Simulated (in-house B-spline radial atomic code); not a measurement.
## Ionising the hassium ion Hs⁺ with different functionals

Computed with an all-electron radial atomic-structure program (B-spline basis): four-component Dirac-Coulomb Hamiltonian, Fermi nucleus of rms radius 5.96664 fm, spin-restricted, spherical fractional occupations for the functionals. The ionisation energy is the difference of two self-consistent energies, [Rn] 5f14 6d5 7s2 → [Rn] 5f14 6d5 7s1, without Breit or QED terms; ε is the level of the shell that loses the electron (mean over j).

Hybrids are left out here: with spherical fractional occupations of an open shell their exact exchange keeps a self-interaction that integer-occupation calculations don't have.

```json
{"method": "LDA VWN5", "rung": "LDA", "ΔSCF (eV)": "19.99", "-ε(7s) (eV)": "15.95"}
{"method": "relativistic LDA", "rung": "LDA", "ΔSCF (eV)": "19.90", "-ε(7s) (eV)": "15.86"}
{"method": "LDA PW92", "rung": "LDA", "ΔSCF (eV)": "19.99", "-ε(7s) (eV)": "15.95"}
{"method": "LDA exchange-only", "rung": "LDA", "ΔSCF (eV)": "18.78", "-ε(7s) (eV)": "14.76"}
{"method": "PBE", "rung": "GGA", "ΔSCF (eV)": "19.69", "-ε(7s) (eV)": "15.69"}
{"method": "PBEsol", "rung": "GGA", "ΔSCF (eV)": "19.75", "-ε(7s) (eV)": "15.74"}
{"method": "BLYP", "rung": "GGA", "ΔSCF (eV)": "19.61", "-ε(7s) (eV)": "15.57"}
{"method": "RPBE", "rung": "GGA", "ΔSCF (eV)": "19.59", "-ε(7s) (eV)": "15.61"}
{"method": "PW91", "rung": "GGA", "ΔSCF (eV)": "19.77", "-ε(7s) (eV)": "15.76"}
{"method": "BP86", "rung": "GGA", "ΔSCF (eV)": "19.87", "-ε(7s) (eV)": "15.85"}
{"method": "AM05", "rung": "GGA", "ΔSCF (eV)": "19.70", "-ε(7s) (eV)": "15.69"}
{"method": "OLYP", "rung": "GGA", "ΔSCF (eV)": "19.43", "-ε(7s) (eV)": "15.45"}
```

Q: How do they compare with the NIST value?

A: NIST lists 18.2 eV ± 0.5 (semi-empirical, ground level to ground level). Errors run from +0.58 to +1.79 eV. The correlated functionals all miss on the same side by more than they spread, so the cause is common to them (Breit-QED terms, spin polarisation, the choice among j levels, multiplet and fine-structure energies, or a listed next ion that isn't the cheapest removal here) and closeness doesn't rank the functionals.

Time and hardware: 12 timed runs behind this needed 3.4 to 3.9 s of wall time each (median 3.7 s), on one thread (processor not recorded).
